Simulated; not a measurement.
Final energies of [C3H9Ge]+ in kcal/mol relative to the state "singlet", each level at its own relaxed geometry (unnamed code in def2-TZVP; open shells unrestricted; singlets unrestricted at PBE, unrestricted at r2SCAN, unrestricted at B3LYP (VWN5), unrestricted at PBE0). These are local relaxations, not a global search.

The multiplicity alone is fixed; the levels may sit in different spatial states of the open shells.

The structure taken as zero, at PBE0/def2-TZVP:

```xyz
13

C     -0.4083     1.4552    -0.2444
C     -0.1714     0.0566     0.0142
C     -1.2881    -0.8446     0.1635
Ge     1.7188    -0.6227     0.1078
H     -1.4030     1.6936    -0.6277
H     -0.3774     1.8585     0.7957
H      0.3971     1.9747    -0.7662
H     -2.2516    -0.3628     0.3423
H     -1.3461    -1.2832    -0.8601
H     -1.1012    -1.6990     0.8163
H      1.6923    -1.8879     0.9565
H      2.0097    -0.8766    -1.3746
H      2.5293     0.5382     0.6768
```
Charge +1, spin multiplicity 1.

```csv
state,ends at PBE0 as,PBE,r2SCAN,B3LYP (VWN5),PBE0
singlet,bonds of the start (C1),0.0,0.0,0.0,0.0
triplet,bonds of the start (Cs),50.3,48.0,51.7,(withheld)
```

**Question.** Estimate the withheld PBE0 energies.

**Answer.** 
- triplet, PBE0: 50.4
